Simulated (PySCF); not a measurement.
Isotope clusters of molecular radical cations, worked from isotope masses and abundances (centroid m/z, relative intensity):

1. 151.9580 (100.0), 152.9615 (2.2), 153.9584 (74.8), 154.9619 (1.7)
2. 126.0608 (100.0), 127.0621 (11.3), 128.0584 (3.8)
3. 83.0366 (100.0), 84.0395 (4.8)
4. 153.0243 (100.0), 154.0270 (8.9), 155.0211 (5.1), 156.0237 (0.4)

Lines and terms under 0.3 % are left out. Candidates, as SMILES:
A. `C#C[Si@H]1NCCN1C`
B. `[H][Sb]([CH3])[CH3]`
C. `OCc1csc2cc[nH]c12`
D. `C=C/C=N\C=O`

Problem. Match clusters and compounds, and give each formula.

Solution. 
1 = B, C2H7Sb, monoisotopic mass of the neutral 151.9586 u; relative to that species, one 13C gives 2.2 % at +1 and one 123Sb gives 74.8 % at +2.
2 = A, C5H10N2Si, monoisotopic mass of the neutral 126.0613 u; relative to that species, one 13C gives 5.4 % at +1, one 29Si gives 5.1 % at +1, one 15N gives 0.7 % at +1 and one 30Si gives 3.3 % at +2.
3 = D, C4H5NO, monoisotopic mass of the neutral 83.0371 u; relative to that species, one 13C gives 4.3 % at +1 and one 15N gives 0.4 % at +1.
4 = C, C7H7NOS, monoisotopic mass of the neutral 153.0248 u; relative to that species, one 13C gives 7.6 % at +1, one 33S gives 0.8 % at +1, one 15N gives 0.4 % at +1 and one 34S gives 4.5 % at +2.

Problem. What is the mean mass of the whole cluster 4, and how does it compare with the molar mass?

Solution. 153.202 u over all lines, faint ones too (the ion lacks one electron, 0.0005 u); standard atomic weights give 153.199 g/mol for C7H7NOS.

Problem. Give the exact less the nominal mass of each, in mDa.

Solution. C5H10N2Si +61.3, C2H7Sb -41.4, C7H7NOS +24.8, C4H5NO +37.1 (neutral, monoisotopic).

Abundances used (%; other tables differ somewhat): 121Sb 57.21, 123Sb 42.79; 12C 98.93, 13C 1.07; 1H 99.9885, 2H 0.0115; 28Si 92.2297, 29Si 4.6832, 30Si 3.0872; 14N 99.632, 15N 0.368; 16O 99.757, 17O 0.038, 18O 0.205; 32S 94.93, 33S 0.76, 34S 4.29, 36S 0.02.

Masses and patterns are calculated from tabulated isotope masses and abundances.

Timing: 4 timed runs behind this (inputs of 10 to 18 atoms) took 14 s to 6 min of wall time each, on one thread (processor not recorded).
